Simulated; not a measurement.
Two structures of C6H15B, closed shell, reached by relaxing down either side of one saddle point (PBE0-D4/def2-TZVP). Energies are electronic, without zero-point energy. Basis: def2-TZVPP and def2-QZVPP; cores frozen in the correlated methods. Extrapolation: Hartree–Fock as exp(−7.88 √X), correlation as X^−2.97. First:

```json
{"atom": "B1", "x (Å)": "0.3200", "y (Å)": "0.6352", "z (Å)": "-1.1175"}
{"atom": "C2", "x (Å)": "1.1816", "y (Å)": "1.4040", "z (Å)": "-0.0504"}
{"atom": "C3", "x (Å)": "0.9661", "y (Å)": "-0.5377", "z (Å)": "-1.9412"}
{"atom": "C4", "x (Å)": "-1.0831", "y (Å)": "1.2096", "z (Å)": "-1.5334"}
{"atom": "C5", "x (Å)": "-1.3141", "y (Å)": "-1.3634", "z (Å)": "0.6360"}
{"atom": "C6", "x (Å)": "-0.2491", "y (Å)": "-1.3799", "z (Å)": "1.4268"}
{"atom": "C7", "x (Å)": "-0.1185", "y (Å)": "-0.6263", "z (Å)": "2.7035"}
{"atom": "H8", "x (Å)": "0.5875", "y (Å)": "1.8105", "z (Å)": "0.7721"}
{"atom": "H9", "x (Å)": "2.0176", "y (Å)": "0.8313", "z (Å)": "0.3585"}
{"atom": "H10", "x (Å)": "1.6185", "y (Å)": "2.2758", "z (Å)": "-0.5595"}
{"atom": "H11", "x (Å)": "0.2519", "y (Å)": "-1.1648", "z (Å)": "-2.4797"}
{"atom": "H12", "x (Å)": "1.6243", "y (Å)": "-1.1743", "z (Å)": "-1.3442"}
{"atom": "H13", "x (Å)": "1.6130", "y (Å)": "-0.0753", "z (Å)": "-2.7018"}
{"atom": "H14", "x (Å)": "-0.9017", "y (Å)": "1.9156", "z (Å)": "-2.3581"}
{"atom": "H15", "x (Å)": "-1.5870", "y (Å)": "1.7783", "z (Å)": "-0.7483"}
{"atom": "H16", "x (Å)": "-1.7695", "y (Å)": "0.4574", "z (Å)": "-1.9295"}
{"atom": "H17", "x (Å)": "-1.3496", "y (Å)": "-1.9423", "z (Å)": "-0.2791"}
{"atom": "H18", "x (Å)": "-2.1912", "y (Å)": "-0.7721", "z (Å)": "0.8803"}
{"atom": "H19", "x (Å)": "0.6064", "y (Å)": "-1.9869", "z (Å)": "1.1367"}
{"atom": "H20", "x (Å)": "-1.0116", "y (Å)": "-0.0340", "z (Å)": "2.9114"}
{"atom": "H21", "x (Å)": "0.7433", "y (Å)": "0.0474", "z (Å)": "2.6733"}
{"atom": "H22", "x (Å)": "0.0455", "y (Å)": "-1.3083", "z (Å)": "3.5438"}
```

Second:

B1  (-0.506, 0.055, -1.299)
C2  (1.312, 0.882, 1.236)
C3  (0.764, -0.470, -2.055)
C4  (-1.635, 0.771, -2.120)
C5  (-0.728, -0.177, 0.239)
C6  (0.479, -0.390, 1.149)
C7  (0.060, -0.852, 2.537)
H8  (0.722, 1.695, 1.673)
H9  (2.196, 0.741, 1.863)
H10  (1.649, 1.211, 0.250)
H11  (0.491, -1.455, -2.462)
H12  (1.655, -0.622, -1.443)
H13  (1.025, 0.140, -2.925)
H14  (-1.687, 0.474, -3.171)
H15  (-1.373, 1.840, -2.120)
H16  (-2.630, 0.704, -1.671)
H17  (-1.367, -1.078, 0.263)
H18  (-1.374, 0.608, 0.657)
H19  (1.106, -1.176, 0.709)
H20  (-0.578, -0.102, 3.016)
H21  (0.926, -1.014, 3.185)
H22  (-0.506, -1.786, 2.491)
(Å)

(1) Which bonds change from the first to the second?

(2) Give the saddle point's structure and its height above each. (To be estimated.)

T1 diagnostic: at most 0.011.

## Answers

(1) C₃H₉B ([CH3][B]([CH3])[CH3]) + C₃H₆ (C=CC) → C₆H₁₅B ([CH3][B]([CH3])[CH2][CH]([CH3])[CH3]); bonds formed: B1–C5, C2–C6; bonds broken: B1–C2.

(2) Computed: 1.146 eV above the first and 2.001 eV above the second (CCSD(T) at an estimated basis limit (MP2 extrapolated from triple and quadruple zeta, plus CCSD(T) − MP2 in triple zeta)).
```xyz
22
angstrom
B -0.1383 -0.0483 -0.7453
C 1.1121 0.8940 0.2712
C 0.7396 -0.6611 -1.9365
C -1.1682 1.1397 -1.0476
C -0.8411 -1.2428 0.1434
C 0.1853 -0.7406 1.0086
C -0.1895 -0.1345 2.3247
H 0.6475 1.6730 0.8705
H 2.0191 0.5400 0.7601
H 1.4348 1.3362 -0.6729
H 0.0972 -1.1998 -2.6412
H 1.4971 -1.3752 -1.5918
H 1.2674 0.1132 -2.5063
H -0.6797 1.9983 -1.5234
H -1.6814 1.5140 -0.1547
H -1.9456 0.7837 -1.7321
H -0.6846 -2.2267 -0.2837
H -1.8645 -1.0361 0.4406
H 1.1013 -1.3208 1.0164
H -1.0273 0.5564 2.2114
H 0.6377 0.3854 2.8100
H -0.5190 -0.9481 2.9786
```

Labels in which every atom is bracketed show which atoms are joined, not bond orders.

For scale, one of the runs: CCSD(T)/def2-TZVPP, 427 basis functions, launched by `dft run in.yaml --threads 4 --pin off --events-out ev --progress --plain --max-ram 66560MiB --backend cuda --devices 0, --max-vram 37GiB`. The run took 37 s on 4 CPU threads of an AMD EPYC 7R13 and a share of one NVIDIA H100 (shared host), with 0.89 GiB of host memory at its peak.
